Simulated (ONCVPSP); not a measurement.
# Plane-wave convergence, ONCV potential for Ge (Z = 32)

ONCVPSP 4.0.1 input, shortened (lines: element, Z, core and valence counts, functional; n l f; lmax; l rc ep ncon nbas qcut; lloc lpopt rc5 dvloc0; l nproj debl; icmod fcfact rcfact), PBE, non-relativistic:

```
  Ge 32.00    3    5        4      upf
    1    0    2.00
    2    0    2.00
    2    1    6.00
    3    0    2.00
    3    1    6.00
    3    2   10.00
    4    0    1.50
    4    1    2.50
    2
    0    1.25    0.00    5    9   11.30
    1    1.25    0.00    4    7   12.60
    2    0.75    0.00    3    8   18.60
    4    5    0.50    2.00
    0    2    1.80
    1    2    3.60
    2    2    1.70
    1    0.40    0.00
```

Problem. For each optimised wave give the share of its norm inside rc, the residual kinetic energy above qcut (Ha) and the cutoffs (Ha) for errors of 10, 1, 0.1 and 0.01 mHa per electron.

Solution.

```csv
wave,norm inside rc,residual KE,10 mHa,1 mHa,0.1 mHa,0.01 mHa
3s,0.983,1.5e-06,26.3,42.0,51.2,58.0
4s,0.103,2.0e-06,13.6,38.2,50.1,58.3
3p,0.972,6.8e-08,42.8,52.8,61.2,67.9
4p,0.043,1.9e-08,30.4,43.1,53.9,62.8
3d,0.611,2.7e-05,124.6,145.7,162.0,351.2
d projector 2,0.040,3.4e-06,98.5,127.0,148.5,164.4
```

The occupied waves need 146 Ha and 162 Ha for 1 and 0.1 mHa. Note: ghosts flagged at negative energy: p at -2792.3 eV; GHOST(+) flagged for s at 350.0 eV. A true bound ghost makes a file unfit for plane-wave use. 1 of 4 tests not solved or not reliable.

Cost: the ONCVPSP run behind this took 3 s on one thread (processor not recorded).
